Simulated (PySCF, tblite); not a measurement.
2-ethylanisole, C9H12O.
Atom-mapped SMILES: `[CH3:1][CH2:2][c:3]1[cH:4][cH:5][cH:6][cH:7][c:8]1[O:9][CH3:10]` (hydrogens: H11, H12, H13 on C1; H14, H15 on C2; H16 on C4; H17 on C5; H18 on C6; H19 on C7; H20, H21, H22 on C10)

Cartesian coordinates in Å at the GFN2-xTB level; atoms count from 1:
```
atom  x, y, z in Å
C1     2.6487   -0.1992    0.3370
C2     1.7559    0.0246   -0.8840
C3     0.4153    0.5623   -0.4733
C4     0.1629    1.9222   -0.4724
C5    -1.0630    2.4284   -0.0718
C6    -2.0554    1.5579    0.3323
C7    -1.8268    0.1910    0.3451
C8    -0.5946   -0.3149   -0.0482
O9    -0.2745   -1.6442   -0.0606
C10   -1.2476   -2.5790    0.3292
H11    2.1942   -0.9291    1.0016
H12    2.7833    0.7316    0.8841
H13    3.6251   -0.5680    0.0313
H14    2.2380    0.7313   -1.5621
H15    1.6202   -0.9242   -1.4045
H16    0.9426    2.5968   -0.7963
H17   -1.2390    3.4935   -0.0789
H18   -3.0187    1.9362    0.6417
H19   -2.6185   -0.4685    0.6659
H20   -2.1266   -2.5461   -0.3236
H21   -1.5610   -2.4283    1.3679
H22   -0.7708   -3.5546    0.2386
```

Theory: PBE0/pcSseg-1 in PySCF (dipole) on a GFN2-xTB geometry, gas phase.

Take the most abundant isotopes and a rigid rotor. The values belong to one conformer with, in the numbering `[CH3:1][CH2:2][c:3]1[cH:4][cH:5][cH:6][cH:7][c:8]1[O:9][CH3:10]`, C1–C2–C3–C4 95°, C7–C8–O9–C10 1°.

What are A, B and C (cm⁻¹)?

Ia = 324.79, Ib = 357.74, Ic = 637.93 u·Å²; 505379 MHz·u·Å²/I gives 1556, 1413 and 792.2 MHz, that is A = 0.05190, B = 0.04712, C = 0.02643 cm⁻¹.

Classify the top.

An asymmetric top: κ = (2 × 1413 − 1556 − 792.2)/(1556 − 792.2) ≈ 0.62.

What does the inertial defect say?

Not planar: Δ = Ic − Ia − Ib = -44.60 u·Å². For a rigid frame Δ = −2 Σ m c², so Σ m c² = 22.30 u·Å² lies off the ab plane: 8.57 from hydrogen and 13.73 from heavier atoms. The atom farthest from that plane is 1.39 Å away.

Which types of transition are allowed, and where do some lines up to J = 4 fall?

The dipole components are |μa| = 0.35 D, |μb| = 1.29 D, |μc| = 0.19 D. Intensities carry the squares of the components, which stand as 0.07 : 1.00 : 0.02 (a : b : c). Some lines, for components of 0.1 D or more:

```csv
type,branch,"J(Ka,Kc)",MHz,lower level (cm⁻¹)
c,Q,"4(3,2) ← 4(2,2)",302,0.888
c,Q,"3(3,1) ← 3(2,1)",858,0.557
b,Q,"2(2,0) ← 2(1,1)",929,0.267
b,Q,"4(4,0) ← 4(3,1)",1645,0.945
b,Q,"3(2,1) ← 3(1,2)",1769,0.498
b,R,"1(1,1) ← 0(0,0)",2348,0.000
b,Q,"3(3,1) ← 3(2,2)",2519,0.502
b,Q,"4(3,2) ← 4(2,3)",3529,0.781
a,R,"2(1,2) ← 1(1,1)",3789,0.078
a,R,"3(1,3) ← 2(1,2)",5433,0.205
a,R,"3(0,3) ← 2(0,2)",5453,0.204
b,R,"2(2,0) ← 1(1,1)",6580,0.078
b,R,"4(1,3) ← 3(2,2)",8348,0.502
a,R,"4(2,3) ← 3(2,2)",8363,0.502
b,R,"4(2,2) ← 3(3,1)",9071,0.586
b,R,"4(3,2) ← 3(2,1)",10231,0.557
c,R,"4(1,3) ← 3(0,3)",11824,0.386
c,R,"4(2,3) ← 3(1,3)",11836,0.386
c,R,"4(4,0) ← 3(3,0)",12070,0.598
```

Estimate the classical rotational partition function at 10 K, 25 K and 500 K.

Point group C1, symmetry number σ = 1; q = (√π/σ)·√((kT/h)³/(ABC)), k/h = 20836.6 MHz/K: 4040 at 10 K, 16000 at 25 K, 1430000 at 500 K.

Its GFN2-xTB frequencies are all real (lowest 45 cm⁻¹). Zero-point vibration and centrifugal distortion are left out. A rigid rotor knows nothing of internal rotation, which can split or shift real lines.

Hardware: one thread, Arm Neoverse V1 (aarch64), no GPU, shared host. Cost: 57 s wall (with the writing of density and orbital grids), 1.1 GiB resident at most. This is the PBE0/pcSseg-1 job that gave the dipole, with the shieldings it also computed.
